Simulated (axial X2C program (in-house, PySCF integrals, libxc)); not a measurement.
**Spin–orbit effects down a group: molecules with Ca (ions), PBE0**

Computed with an in-house all-electron X2C program for linear molecules (integrals from PySCF), spin-free (one-electron X2C) or two-component (2c: spin–orbit coupling with atomic mean-field Coulomb and Gaunt terms, which also bring small scalar terms), in Dyall basis sets with cores contracted in-house; open shells are unrestricted.

Basis sets: At dyall-cv3z, Br dyall-cv3z, Ca dyall-cv3z, Cl dyall-av3z, F dyall-av3z, I dyall-cv3z.

| molecule | spin-free state | Re (Å) | ωe (cm⁻¹) | De (eV) | 2c state | Re 2c (Å) | ωe 2c (cm⁻¹) | De 2c (eV) |
| --- | --- | --- | --- | --- | --- | --- | --- | --- |
| CaF⁺ | M_S = 0, Λ = 0 | 1.859 | 700.1 | 5.84 | Ω = 0 | 1.859 | 700.1 | 5.84 |
| CaCl⁺ | M_S = 0, Λ = 0 | 2.314 | 455.5 | 4.43 | Ω = 0 | 2.314 | 455.5 | 4.42 |
| CaBr⁺ | M_S = 0, Λ = 0 | 2.462 | 354.9 | 3.92 | Ω = 0 | 2.463 | 354.4 | 3.82 |
| CaI⁺ | M_S = 0, Λ = 0 | 2.682 | 300.4 | 3.33 | Ω = 0 | 2.685 | 298.3 | 3.07 |
| CaAt⁺ | M_S = 0, Λ = 0 | 2.765 | 272.5 | 3.06 | Ω = 0 | 2.791 | 256.7 | 2.36 |

(1) Work out the shifts from the spin-free to the two-component result.

Fragments in 2c: Ca+ + F, Ca+ + Cl, Br + Ca+, I + Ca+, At + Ca+. Each entry is the lowest single determinant of a limited PBE0 search at one distance. De goes to single-determinant-based atoms at the same level (for ions the charge split of lowest energy) and is withheld (n/a) where an atom does not fit its ground term or J level. Main or longest-lived isotopes. Some light 2c atoms are not at their ground J level, so De misses part of their lowering (0.04 eV or less). The functionals have no current term, which raises determinants with orbital currents.

## Answers

(1) 

```csv
molecule,2c state,ΔRe (Å),Δωe (cm⁻¹),ΔDe (eV)
CaF⁺,Ω = 0,0.000,0.0,0.00
CaCl⁺,Ω = 0,0.000,0.0,-0.01
CaBr⁺,Ω = 0,0.001,-0.5,-0.10
CaI⁺,Ω = 0,0.003,-2.1,-0.26
CaAt⁺,Ω = 0,0.026,-15.8,-0.70
```

Shifts of one unit in the last digit are rounding.

Run times: 10 timed runs behind this (inputs of 2 atoms) took 1.7 to 15 s of wall time each (median 4.8 s), on one thread of various Arm Neoverse processors (where recorded). Some hosts were shared, so the times are rough.
